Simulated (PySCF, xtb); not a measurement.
Al(H)3(OMe2) (C2H9AlO), SMILES COC.[AlH3] (of its parts, which are bonded in the computed structure), neutral, multiplicity 1.

Harmonic wavenumbers (cm⁻¹) from GFN2-xTB in xtb 6.7.1 at its own minimum, in rising order: 119, 177, 184, 230, 274, 296, 447, 473, 501, 772, 779, 788, 938, 1059, 1116, 1136, 1152, 1216, 1389, 1398, 1444, 1456, 1466, 1476, 1630, 1646, 1647, 2955, 2957, 2963, 2964, 2996, 3025.

Q: What does PBE-D3(BJ)/def2-SVP run with PySCF 2.14.0 give at its own minimum? (The exact figures need the calculation; the answer reports its results.)

A: 88, 108, 198, 210, 240, 297, 452, 497, 501, 738, 746, 753, 913, 1070, 1118, 1140, 1157, 1227, 1386, 1405, 1406, 1413, 1421, 1439, 1803, 1822, 1827, 2954, 2959, 3046, 3051, 3106, 3106. Paired by order, the mean absolute difference is 43 cm⁻¹ and the zero-point energies are 61.6 and 62.3 kcal/mol.
